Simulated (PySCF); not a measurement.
Two-photon absorption: `InChI=1S/C7H3F3O/c1-2-5-3-4-6(11-5)7(8,9)10/h1,3-4H`

Molfile (atoms numbered from 1):
```
C7H3F3O
     RDKit          3D

 14 14  0  0  0  0  0  0  0  0999 V2000
    3.2850    1.6540    0.1961 C   0  0  0  0  0  0  0  0  0  0  0  0
    2.2813    0.9831    0.0808 C   0  0  0  0  0  0  0  0  0  0  0  0
    1.1266    0.1821   -0.0616 C   0  0  0  0  0  0  0  0  0  0  0  0
    0.9512   -1.1180   -0.4735 C   0  0  0  0  0  0  0  0  0  0  0  0
   -0.4459   -1.3721   -0.4109 C   0  0  0  0  0  0  0  0  0  0  0  0
   -1.0077   -0.2094    0.0314 C   0  0  0  0  0  0  0  0  0  0  0  0
   -2.4243    0.1625    0.3123 C   0  0  0  0  0  0  0  0  0  0  0  0
   -2.6198    0.4447    1.6016 F   0  0  0  0  0  0  0  0  0  0  0  0
   -2.8025    1.2324   -0.3866 F   0  0  0  0  0  0  0  0  0  0  0  0
   -3.2232   -0.8537   -0.0126 F   0  0  0  0  0  0  0  0  0  0  0  0
   -0.0758    0.7302    0.2467 O   0  0  0  0  0  0  0  0  0  0  0  0
    4.1720    2.2517    0.3022 H   0  0  0  0  0  0  0  0  0  0  0  0
    1.7404   -1.7981   -0.7834 H   0  0  0  0  0  0  0  0  0  0  0  0
   -0.9739   -2.2887   -0.6613 H   0  0  0  0  0  0  0  0  0  0  0  0
  1  2  3  0
  2  3  1  0
  3  4  2  0
  4  5  1  0
  5  6  2  0
  6  7  1  0
  7  8  1  0
  7  9  1  0
  7 10  1  0
  6 11  1  0
 11  3  1  0
  1 12  1  0
  4 13  1  0
  5 14  1  0
M  END
```

Method used: TDDFT CAM-B3LYP/aug-cc-pVDZ excited states, vertical, gas phase in PySCF 2.14.0. Geometry: PBE0-D3(BJ)/def2-SVP.

Task: How strongly do the lowest singlets absorb one photon, and two photons of half the energy?

Result: δ for parallel linear polarisation; σ at the peak of a Lorentzian of half width 0.1 eV, single beam; Ω is circular over linear.
| state | E (eV) | f | photon λ (nm) | δ (au) | σ (GM) | Ω | main |
| --- | --- | --- | --- | --- | --- | --- | --- |
| S1 | 5.08 | 0.397 | 488 | 14.2 | 0.13 | 0.94 | HOMO→LUMO 0.92 |
| S2 | 5.50 | 0.000 | 451 | 0.18 | 0.00 | 1.49 | HOMO→LUMO+4 0.71 |
| S3 | 5.80 | 0.000 | 428 | 0.35 | 0.00 | 1.50 | HOMO−1→LUMO 0.84 |
| S4 | 6.18 | 0.004 | 401 | 23.2 | 0.33 | 1.49 | HOMO→LUMO+1 0.80 |
| S5 | 6.38 | 0.009 | 389 | 738 | 11.02 | 0.83 | HOMO→LUMO+5 0.51, HOMO−2→LUMO 0.34 |
| S6 | 6.74 | 0.005 | 368 | 164 | 2.73 | 1.50 | HOMO→LUMO+2 0.88 |

Among these, the strongest one-photon state is S1, the strongest two-photon state S5, with a dipole change of 1.0 D (relaxed, norm of the difference vector).

Cost: the PySCF run behind this (14 atoms in its input) needed 91 s on one thread of Arm Neoverse V2. The host was shared with other jobs, which can slow a run.
